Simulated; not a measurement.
Someone proposes this structure and relaxes it. AlBH2, start arrangement: linear.

```xyz
4

Al     0.0000     0.0000    -0.9325
B      0.0000     0.0000     1.1175
H      0.0000     0.0000    -2.4525
H      0.0000     0.0000     2.2675
```
Charge 0, spin multiplicity 1.

Problem. Does this structure survive relaxation with frozen-core CCSD(T)/def2-TZVP, restricted, and what comes out?

Solution. After 4 energy evaluations the energy has fallen by 3.00 kcal/mol and the network of the start is kept, and the end is a linear chain H–Al–B–H. The end point (C∞v): saddle of unresolved order (runs that reach this point disagree; here 436i cm⁻¹). The lowest imaginary mode moves mainly H3, H4. The symmetry of the start probably held the run here.
Displaced along the imaginary mode, the structure relaxes by a further 8.41 kcal/mol and now the bonds are those of the previous point: a trans-bent chain H–Al–B–H (now against before: Al–B 2.08 against 1.94 Å; sorted bond angles differing by up to 54°). The end point (Cs): minimum.

Final geometry:
```xyz
4

Al    -0.4547     0.0000    -0.9203
B      0.2781     0.0000     1.0270
H      0.4171     0.0000    -2.2524
H     -0.1509     0.0000     2.1457
```

Another start of this set ends 31.3 kcal/mol lower at this level ([BH2][Al]; C2v). The log notes that the restricted HF determinant, a minimum among restricted ones, is lowered by spin polarisation, as is common in HF with low-lying triplets, stretched bonds or diradicals. The multiplicity was held at 1; other spin states were not compared, and one may lie lower. At the first point: This linear structure has bending modes that are not degenerate, as happens for one component of a Π or Δ state; one real determinant describes such a state only in part, and the triplet of the same configuration is expected lower. At the end point: The T1 diagnostic is 0.028, a warning sign for a single-reference method. Bonds are judged by distance (1.2 times the sum of covalent radii, 1.32 for bridging hydrogen, 1.5 where pieces are held stiffly; atoms across a flat four-ring of two O, N, S or halogen bridges, and doubly bridged s-block atoms, are not joined).
